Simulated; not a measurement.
C3H8N, charge -1, singlet, geometry from GFN2-xTB (a state made from the parent by changing its charge) (a gas-phase anion, which may not be bound at this level); HF/6-31G run with an electronic-structure code.

Here is a job for the program.
Input:
```yaml
crystal:
  periodic: [false, false, false]
  atoms:
    - {symbol: C, position_ang: [-1.06514247, 0.87482569, 0.43475673]}
    - {symbol: C, position_ang: [-0.05631395, -0.08634724, -0.35637564]}
    - {symbol: C, position_ang: [1.36727898, 0.35345142, 0.03385904]}
    - {symbol: N, position_ang: [-0.19281555, -1.43681428, -0.14850170]}
    - {symbol: H, position_ang: [-0.87820380, 1.93179625, 0.21920061]}
    - {symbol: H, position_ang: [-0.95925455, 0.70554949, 1.50642648]}
    - {symbol: H, position_ang: [-2.09123350, 0.63863292, 0.15005314]}
    - {symbol: H, position_ang: [-0.20006760, 0.30094421, -1.46976841]}
    - {symbol: H, position_ang: [1.52370475, 1.42090237, -0.14504011]}
    - {symbol: H, position_ang: [1.53379266, 0.13923126, 1.08826481]}
    - {symbol: H, position_ang: [2.09321071, -0.21361486, -0.54565673]}
    - {symbol: H, position_ang: [-1.14717516, -1.71732097, -0.43740874]}
basis:
  gaussian:
    orbitals: 6-31G
hamiltonian:
  xc: hf
total_charge: -1
```

It wrote (shortened):

```
Functional definition: HF
769 factors; integrals over basis functions are off by at most 2.2e-4 eV
mean field evaluation 1: about -4691.9312 eV, gradient 3.1e1 eV
mean field evaluation 2: about -4691.9294 eV, gradient 3.1e1 eV
mean field evaluation 4: about -4694.5049 eV, gradient 3.4e0 eV
mean field evaluation 8: about -4694.5375 eV, gradient 4.6e-2 eV
mean field -4694.53754721 eV, -172.5210727882 hartree, gradient 7.3e-5 eV, S^2 0.000000; 0 other end points of the search recorded, 0 dependent functions left out
reference -4694.53754721 eV, -172.5210727882 hartree; 17, 17 occupied and 35, 35 virtual orbitals, 769 factors
Total energy: -4694.53754721 eV, -172.5210727882 hartree
```
